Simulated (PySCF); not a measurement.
# Mayer bond orders and bond lengths

C3H11B2Cl2N.
Atom-mapped SMILES: `[BH3-:1][N+:2]([CH3:3])([CH3:4])[CH2:5][B:6]([Cl:7])[Cl:8]` (hydrogens: H9, H10, H11 on B1; H12, H13, H14 on C3; H15, H16, H17 on C4; H18, H19 on C5)

Geometry (PBE0-D3(BJ)/def2-SVP, Å), atoms numbered from 1 in this order:
```xyz
19
C3H11B2Cl2N angstrom
B     -0.3794    1.1927   -0.6549
N     -0.3816   -0.2728   -0.0333
C     -1.1876   -1.2055   -0.8362
C     -0.8726   -0.2650    1.3597
C      1.0858   -0.5629   -0.0876
B      1.7566    0.8908    0.1150
Cl     2.1172    1.3761    1.8393
Cl     3.0408    1.3498   -1.0648
H     -0.2167    1.1380   -1.8522
H     -1.2768    1.8929   -0.2348
H      0.6913    1.7636   -0.1580
H     -1.1234   -2.2184   -0.4115
H     -0.8153   -1.2091   -1.8672
H     -2.2350   -0.8736   -0.8354
H     -0.8005   -1.2786    1.7830
H     -0.2602    0.4206    1.9567
H     -1.9167    0.0719    1.3675
H      1.3101   -0.9350   -1.0961
H      1.3614   -1.3362    0.6461
```

Bond orders from the PBE0/pcSseg-1 density (PySCF). Isolated species at its PBE0-D3(BJ)/def2-SVP geometry (one conformer only).

(1) How far do the computed orders between heavy atoms stray from the drawn ones?

(2) Set the Mayer orders of the bonds beside their lengths.

## Answers

(1) The largest departure is 0.333, at B1–N2 (drawn single, 0.667). Drawn single, order below 0.88: B1–N2 (0.667) and N2–C5 (0.850). The SMILES, with its formal charges, is one Lewis structure only.

(2) 
```csv
bond,drawn as,length (Å),Mayer order
B1–N2,single,1.592,0.667
N2–C3,single,1.471,0.905
N2–C4,single,1.477,0.893
N2–C5,single,1.497,0.850
C5–B6,single,1.614,0.903
B6–Cl7,single,1.827,0.994
B6–Cl8,single,1.803,1.043
B1–H9,single,1.210,0.989
B1–H10,single,1.213,0.980
B1–H11,single,1.311,0.526
C3–H12,single,1.100,0.957
C3–H13,single,1.096,0.954
C3–H14,single,1.099,0.954
C4–H15,single,1.101,0.955
C4–H16,single,1.096,0.936
C4–H17,single,1.097,0.956
C5–H18,single,1.098,0.944
C5–H19,single,1.101,0.948
```

By pair of heavy elements: C–N: lowest N2–C5 (0.850, 1.497 Å), highest N2–C3 (0.905, 1.471 Å). B–Cl: lowest B6–Cl7 (0.994, 1.827 Å), highest B6–Cl8 (1.043, 1.803 Å).

Task: Sum the orders of all bonds at each heavy atom with more than one neighbour and set the sums beside the valence in the SMILES.

Result: B1 3.162 (drawn 4), N2 3.315 (drawn 4), C3 3.770 (drawn 4), C4 3.740 (drawn 4), C5 3.645 (drawn 4), B6 2.940 (drawn 3). Orders between atoms that aren't bonded are not in these sums.

The Mayer order sums products of elements of PS (density times overlap matrix) between the two atoms' basis functions, so it depends on the basis set.

The run behind these numbers computed NMR shieldings as well. The run took 2.0 min of wall time (grids of density and orbitals included) on an Intel Xeon at 2.50 GHz with one thread, shared host with 64 logical CPUs at a one-minute load of 57, and the process peaked at 0.88 GiB of memory.
